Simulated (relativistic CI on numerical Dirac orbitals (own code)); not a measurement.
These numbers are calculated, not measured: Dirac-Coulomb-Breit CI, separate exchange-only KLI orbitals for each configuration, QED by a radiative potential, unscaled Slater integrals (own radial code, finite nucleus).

CI space (outside the closed core 1s2): 2s, 2p, 3s, 3p, 3d, 4s, 4p, 4d, 4f, 5s, 5p, 5d, 5f, 5g, 6s, 6p, 6d. Levels of other configurations are missing.

At this charge energies of transitions that change n are usually good to better than 1 %, and those within a shell (Δn = 0) to a few per cent.

Outline of the computed level scheme of Rg CIX. Lowest level of each configuration: 2s 2S_1/2 at 0.0 eV; 2p 2P°_1/2 at 305.7 eV; 3s 2S_1/2 at 31183.5 eV; 3p 2P°_1/2 at 31249.5 eV; 3d 2D_3/2 at 34579.0 eV; 4s 2S_1/2 at 41527.9 eV; 4p 2P°_1/2 at 41552.0 eV; 4d 2D_3/2 at 42927.9 eV; 4f 2F°_5/2 at 43231.0 eV.

Some strong electric-dipole decays among the lowest 15 levels: 3d 2D_3/2 → 2p 2P°_1/2 (9.7e+15 s⁻¹); 3d 2D_5/2 → 2p 2P°_3/2 (8.9e+15 s⁻¹); 3p 2P°_1/2 → 2s 2S_1/2 (5.8e+15 s⁻¹); 4d 2D_3/2 → 2p 2P°_1/2 (3.8e+15 s⁻¹); 4d 2D_5/2 → 2p 2P°_3/2 (2.9e+15 s⁻¹); 3s 2S_1/2 → 2p 2P°_3/2 (2.3e+15 s⁻¹); 4p 2P°_1/2 → 2s 2S_1/2 (2.2e+15 s⁻¹); 4f 2F°_5/2 → 3d 2D_3/2 (2.0e+15 s⁻¹).

Timing: the run behind this took 0.85 s of wall time on one thread (processor not recorded).
